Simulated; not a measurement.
Values are calculated unless marked as measured or tabulated.
All-electron atom: Rb4+ in [Ar] 3d10 4s2 4p1 5s2 (not the ground configuration). Level of theory: Dirac Kohn-Sham, LDA (Slater exchange, Perdew-Wang correlation), spin-unpolarised, spherical densities, point nucleus; open shells fill j = l - 1/2 first (a radial shooting solver on a logarithmic mesh with Libxc functionals).

X-ray form factor f0, the Fourier transform of the density (f0(0) = 33):

sin(theta)/lambda (1/angstrom),f0 (electrons)
0.05,32.474
0.1,31.134
0.15,29.478
0.2,27.874
0.25,26.417
0.3,25.038
0.4,22.286
0.5,19.603
0.6,17.176
0.8,13.185
1,10.250
1.25,7.902
1.5,6.582
2,5.191

The calculation behind this took 0.16 s of wall time on one thread of Intel Xeon Platinum 8259CL. The host was shared, so the time is rough.
